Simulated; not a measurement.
Neutral flerovium, 114 electrons, occupied as [Rn] 5f14 6d10 7s2 7p2 (a chosen configuration; the ground configuration is not known). All-electron calculation, non-relativistic Kohn-Sham, PBEsol, spin-polarised, spherical densities, point nucleus; open shells are filled with parallel spins first (spin-orbit coupling, left out, can overturn this in heavy ions); relativity is left out, which matters for an element this heavy. Program: a radial shooting solver on a logarithmic mesh with Libxc functionals.

Local quantities along the radius. ELF = 1/(1 + alpha^2) is the electron localisation function; alpha = (tau - tau_W)/tau_unif compares the Pauli kinetic energy density with that of the uniform gas (summed over spins).

```
   r/bohr * ELF (the largest magnitude, 0.999, reaches the edge; | marks zero)
 0.001168 |                                                      *
 0.001371 |                                                      *
 0.001622 |                                                      *
 0.001903 |                                                      *
 0.002233 |                                                      *
 0.002621 |                                                      *
   0.0031 |                                                      *
 0.003638 |                                                      *
  0.00427 |                                                      *
 0.005051 |                                                      *
 0.005927 |                                                     *
 0.006956 |                                                    *
 0.008228 |                                                   *
 0.009656 |                                               *
  0.01133 |                                         *
   0.0134 |                               *
  0.01573 |                      *
  0.01846 |                  *
  0.02184 |                   *
  0.02562 |                         *
  0.03007 |                                 *
  0.03557 |                                     *
  0.04174 |                                    *
  0.04899 |                               *
  0.05795 |                       *
    0.068 |                     *
   0.0798 |                          *
  0.09365 |                                 *
   0.1108 |                                  *
     0.13 |                            *
   0.1526 |                    *
   0.1805 |                       *
   0.2118 |                                 *
   0.2485 |                                      *
    0.294 |                               *
    0.345 |               *
   0.4049 |                *
   0.4789 |                                 *
    0.562 |                                      *
   0.6595 |                                *
   0.7802 |                   *
   0.9156 |                   *
    1.074 |                              *
    1.271 |                                     *
    1.492 |                                  *
     1.75 |                        *
     2.07 |                *
     2.43 |               *
    2.851 |                       *
    3.346 |                                 *
    3.958 |                                      *
    4.645 |                                  *
    5.451 |                        *
    6.448 |           *
    7.567 |   *
     8.88 |*
     10.5 *
    12.33 *
```

On this mesh the ELF has minima near r = 0.018, 0.068, 0.15, 0.34, 0.92, 2.4 bohr, which separate the shells, and maxima near 0.036 (0.69), 0.11 (0.64), 0.25 (0.71), 0.56 (0.71), 1.3 (0.68), 4.0 (0.70).

Self-consistent cycle (total energy in hartree, residual of the potential): 1: -42688.23451, 7e+00; 2: -42689.81349, 4e+00; 3: -42690.26294, 8e-01; 4: -42690.26755, 9e-02; 5: -42690.26843, 5e-03; 6: -42690.26844, 9e-04; 7: -42690.26844, 4e-04; 8: -42690.26844, 7e-06; 9: -42690.26844, 1e-06; 10: -42690.26844, 6e-07; 11: -42690.26844, 3e-07; 12: -42690.26844, 1e-07; 13: -42690.26844, 6e-09.

The run behind this needed 0.39 s on one thread (processor not recorded).
